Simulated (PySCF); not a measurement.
# CH6GeOZn

The system: CH6GeOZn, a small molecule; neutral, singlet. The structure, one conformer, was relaxed in the gas phase by PBE0-D3(BJ)/def2-SVP. No frequency run checks that it is a minimum.

SMILES: [CH3][Zn][O][GeH3]

```xyz
10

Ge    0.671    0.055   -2.424
O     0.070   -0.767   -0.998
Zn   -0.276   -0.359    0.693
C    -0.683   -0.012    2.542
H     0.836   -0.991   -3.545
H    -0.322    1.151   -2.884
H     2.041    0.721   -2.139
H    -0.159    0.889    2.896
H    -0.374   -0.857    3.176
H    -1.763    0.145    2.684
```
(Å; atoms numbered from 1)

Shieldings: GIAO PBE0/pcSseg-2. Shifts are against computed references at the same level: C TMS (σ 184.1 ppm), H TMS (σ 31.24 ppm). Core levels by delta-SCF with SCAN, pcX-2 on the ionised atom and pcseg-1 elsewhere, spin-free X2C; from the vacuum level, for chosen atoms.

**Question.** Give the NMR and core-level values of the distinct atoms.

**Answer.** 
```
    atoms    bonded to  σ (ppm)  δ (ppm)  core level (eV)
      Ge1    1 O + 3 H   1414.4        -                -
       O2  1 Ge + 1 Zn    316.9        -        1s 536.21
      Zn3    1 C + 1 O   1633.8        -                -
       C4   1 Zn + 3 H    203.4    -19.3        1s 290.16
 H5 H6 H7         1 Ge    25.94     5.30                -
H8 H9 H10          1 C    31.58    -0.33                -
```

Values are those of this one static structure, with the three H of a rotating XH3 group averaged; atoms that internal rotation interchanges would show their mean in an NMR spectrum.

**Question.** By CAM-B3LYP/def2-SVPD (TDDFT singlets, Tamm-Dancoff triplets, ionisation by delta-SCF), where does absorption start, and what does vertical ionisation take?

**Answer.** The lowest singlet lies at 6.08 eV (f 0.008), the strongest of the first 6 at 7.18 eV (f 0.165), the lowest triplet at 5.73 eV; vertical ionisation takes 10.01 eV.

Shieldings and excitations lack spin-orbit coupling, which matters at and next to atoms heavier than Zn.

Run times: 3 timed runs behind this (inputs of 10 atoms) took 8.7 to 95 s of wall time each, on one thread of Intel Xeon 6975P-C. Among them: PBE0/pcSseg-2 NMR shielding, 38 s; TDDFT CAM-B3LYP/def2-SVPD, 95 s. The times give a sense of scale, and aren't a controlled comparison. The hosts were shared, so the times are rough.
